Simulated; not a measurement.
All-electron atom: Fm in [Rn] 5f12 7s1.75 7p0.25 (fractional occupations, a model configuration). Method: scalar-relativistic Kohn-Sham, LDA (Slater exchange, Perdew-Wang correlation), spin-polarised, spherical densities, finite nucleus; open shells are filled with parallel spins first (spin-orbit coupling, left out, can overturn this in heavy ions); Fermi nuclear charge, rms radius 5.89 fm (estimated from 0.836 A^(1/3) + 0.57 fm); computed with a radial shooting solver on a logarithmic mesh with Libxc functionals.

Radial electron density D(r) = 4 pi r^2 rho(r):

r (bohr),D(r) (e/bohr),spin D(r)
0.0007001,22.44,0.000101
0.0009876,34.09,0.000151
0.001382,49.98,0.000215
0.001934,70.83,0.000293
0.002706,95.84,0.000372
0.003817,122.3,0.000423
0.005342,142.3,0.000402
0.007475,148.7,0.000277
0.01054,139.3,0.0000978
0.01475,129.0,0.0000804
0.02065,143.9,0.000407
0.02889,184.7,0.000663
0.04075,199.6,0.000326
0.05703,166.9,0.00568
0.0798,171.7,0.0469
0.1126,195.4,0.198
0.1575,139.6,0.478
0.2204,138.6,0.577
0.3084,127.6,0.149
0.4351,59.83,0.179
0.6088,51.47,1.46
0.852,34.97,2.20
1.202,18.47,1.44
1.682,8.544,0.503
2.353,2.659,0.162
3.293,0.9188,0.126
4.645,0.3955,0.0941
6.5,0.1123,0.0466
9.096,0.01942,0.0142
12.83,0.002079,0.00198
17.95,0.0001016,0.000101

D(r) has 4 maxima, at r = 0.00718, 0.0373, 0.106, 0.255 bohr, and minima at 0.0151, 0.0659, 0.185 bohr, inside which lie 1.82, 10.68, 30.35 electrons.

Cost: the calculation behind this took 0.43 s on one thread (processor not recorded).
